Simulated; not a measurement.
Method: frozen-core CCSDT(Q)/6-31g // PBE0-D3(BJ)/def2-TZVP.

Input:
```yaml
crystal:
  periodic: [false, false, false]
  atoms:
    - { symbol: B, position_ang: [-0.575202, -0.046192, 0.000204] }
    - { symbol: C, position_ang: [0.872779, -0.456881, 0.006886] }
    - { symbol: F, position_ang: [1.938505, 0.272699, -0.002315] }
    - { symbol: H, position_ang: [-1.410229, -0.893114, 0.011263] }
    - { symbol: H, position_ang: [-0.825853, 1.123488, -0.016039] }
basis:
  gaussian: { orbitals: "6-31g" }
correlation:
  method: ccsdt_q
magnetization:
  spin_polarized: true
  initial_magnetization: 2
```

Output:

```
WARN dft: RAYON_NUM_THREADS=2 ignored (pool sized by the plan → 2); use --threads N
Functional definition: HF
676 factors; integrals over basis functions are off by at most 1.2e-7 eV
mean field evaluation 1: about -4433.4005 eV, gradient 1.3e1 eV
mean field evaluation 2: about -4433.4088 eV, gradient 1.3e1 eV
mean field evaluation 4: about -4435.0130 eV, gradient 3.0e0 eV
mean field evaluation 8: about -4435.1950 eV, gradient 2.3e-1 eV
mean field evaluation 16: about -4434.7332 eV, gradient 5.1e0 eV
mean field -4435.19650540 eV, -162.9904652892 hartree, gradient 1.4e-6 eV, S^2 2.008674; 0 other end points of the search recorded, 0 dependent functions left out
3 core orbitals not correlated
reference -4435.19650540 eV, -162.9904652892 hartree; 9, 7 occupied and 19, 21 virtual orbitals, 676 factors
second order -6.00369605 eV of doubles, -0.00000000 eV of singles
cycle   1  -6.25463187 eV  change   -2.5e-1 eV  update   9.0e-2
cycle   2  -6.57398049 eV  change   -3.2e-1 eV  update   4.1e-2
cycle   3  -6.78051898 eV  change   -2.1e-1 eV  update   2.8e-2
cycle   4  -6.79633541 eV  change   -1.6e-2 eV  update   1.2e-2
cycle   5  -6.79369667 eV  change    2.6e-3 eV  update   7.3e-3
cycle   6  -6.79389859 eV  change   -2.0e-4 eV  update   2.5e-3
cycle   7  -6.79455653 eV  change   -6.6e-4 eV  update   1.4e-3
cycle   8  -6.79453563 eV  change    2.1e-5 eV  update   6.5e-4
cycle   9  -6.79443793 eV  change    9.8e-5 eV  update   3.0e-4
cycle  10  -6.79464360 eV  change   -2.1e-4 eV  update   1.5e-4
cycle  11  -6.79458043 eV  change    6.3e-5 eV  update   6.8e-5
cycle  12  -6.79459524 eV  change   -1.5e-5 eV  update   3.7e-5
cycle  13  -6.79461194 eV  change   -1.7e-5 eV  update   1.9e-5
cycle  14  -6.79461481 eV  change   -2.9e-6 eV  update   8.1e-6
cycle  15  -6.79461156 eV  change    3.2e-6 eV  update   4.4e-6
cycle  16  -6.79461488 eV  change   -3.3e-6 eV  update   2.5e-6
cycle  17  -6.79461663 eV  change   -1.8e-6 eV  update   1.4e-6
cycle  18  -6.79461703 eV  change   -4.0e-7 eV  update   7.0e-7
perturbative correction -0.01203584 eV, -0.0004423090 hartree
Total energy: -4442.00315827 eV, -163.2406051685 hartree
```
